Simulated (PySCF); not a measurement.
(LiCCH)2 ring, C₄H₂Li₂.
Cartesian coordinates in Å at the PBE0-D3(BJ)/def2-SVP level; atoms count from 1:
```xyz
8
C4H2Li2 angstrom
Li     0.7289    0.4122   -0.9624
C      1.1540    0.2969    1.0728
C      2.2740    0.7592    0.8229
Li    -0.7336   -0.4084    0.9639
C     -1.1551   -0.2942   -1.0793
C     -2.2722   -0.7604   -0.8225
H      3.2714    1.1553    0.7136
H     -3.2674   -1.1607   -0.7091
```

Computed with PySCF, PBE0-D3(BJ)/def2-SVP geometry optimisation, gas phase.

(1) Which atoms are bound to Li1, and at what distances?

(2) What is the shape at Li1?

(3) What are the other bond lengths?

(4) Give some angles away from the centre.

(5) What are the rotational constants (commonest isotopes, rigid rotor)?

## Answers

(1) 2 atoms: C5 2.015 Å, C2 2.082 Å. The nearest atom not counted as bound is C3, at 2.39 Å.

(2) Bent: angle 103.2°. The Li–C distances aren't all alike: 2.015 to 2.082 Å. Differences among atoms that C2h makes equivalent are scatter left by the optimiser.

(3) C2–C3, C5–C6 1.237 Å; C3–H7, C6–H8 1.079 Å.

(4) Li1–C2–C3 88.1°, Li1–C2–Li4 77.0°, C3–C2–Li4 165.1°.

(5) A = 17213, B = 2153, C = 1913 MHz: a near-prolate asymmetric top.

Point group: C2h (every atom within 0.08 Å of its image). Charge 0, singlet. Whether it is a minimum is left open (no frequencies).

One conformer stands for the species.

Run time: the PBE0-D3(BJ)/def2-SVP geometry optimisation behind this (8 atoms in its input) took 25 s (wall time) on one thread (processor not recorded).
